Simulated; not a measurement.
Consider the redistribution: `[OH][Zn][SiH3]` + `CC[SiH2]O[SiH3]` → `[OH][Zn][O][SiH3]` + `CC[SiH2][SiH3]`.

Calculated with an electronic-structure code (gas phase, PBE0-D4/def2-TZVP geometries, no zero-point term in ΔE). CCSD(T)/CBS is the MP2 limit (def2-TZVPP, def2-QZVPP) plus CCSD(T) − MP2 in def2-TZVPP, frozen cores. DFT in def2-TZVPP. B3LYP here is the variant with VWN-RPA as its local correlation; programs differ in this. Scalar relativity is left out up to krypton. One conformer a species, not always the lowest.

| level | ΔE (kcal/mol) | difference from CCSD(T)/CBS |
| --- | --- | --- |
| PBE0-D4 | 21.3 | 0.3 |
| B3LYP-D4 | 23.3 | 2.3 |
| B2PLYP | 22.1 | 1.1 |
| PBE | 20.5 | -0.5 |
| SCS-MP2/def2-TZVPP | 20.4 | -0.6 |
| CCSD/def2-TZVPP | 20.5 | -0.5 |
| CCSD(T)/def2-TZVPP | 20.0 | -1.0 |
| HF/def2-QZVPP | 23.1 | 2.1 |
| MP2/CBS(def2) | 21.5 | 0.5 |
| CCSD/CBS(def2) | 21.5 | 0.5 |
| CCSD(T)/CBS | 21.0 | 0 |

Largest T1 diagnostic among the species: 0.016.

In def2-TZVPP, CCSD(T) changes the Hartree–Fock value by −3.5 kcal/mol (the triples alone add −0.4 kcal/mol) and MP2 by −2.9 kcal/mol.

Wall-clock times of runs on species here: PBE0-D4/def2-TZVP vibrational analysis (3 runs), 68 s to 3.1 min each. They ran on 2 to 4 threads of various AMD EPYC and Arm Neoverse processors. Shared hosts; development build.
